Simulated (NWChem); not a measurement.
System: InNH₃F₃; SMILES of its parts N.[F][In]([F])[F]

```xyz
8

In    -0.0027    -0.0035     0.1996
F      0.7006    -1.8153     0.4317
F     -1.9243     0.2861     0.4328
F      1.2075     1.5083     0.4841
N      0.0262     0.0340    -2.0844
H      0.6278     0.7877    -2.4201
H     -0.9141     0.1840    -2.4530
H      0.3801    -0.8496    -2.4538
```
Atoms are numbered in this order, from 1.

Program: NWChem. The geometry was optimised at PBE0/def2-SVP. def2 effective core potentials on In; no spin-orbit coupling. Level B3LYP/def2-SVP: energy and gradient on several grids; changes count from the extra-fine grid, which is no exact limit either.

```
grid     size of the energy change (μHa)  largest change of a gradient component (μHa/bohr)
-------  -------------------------------  -------------------------------------------------
xcoarse                             6000                                               5000
coarse                               100                                                500
medium                                10                                               < 30
fine                                < 10                                               < 30
xfine                               < 10                                               < 30
```
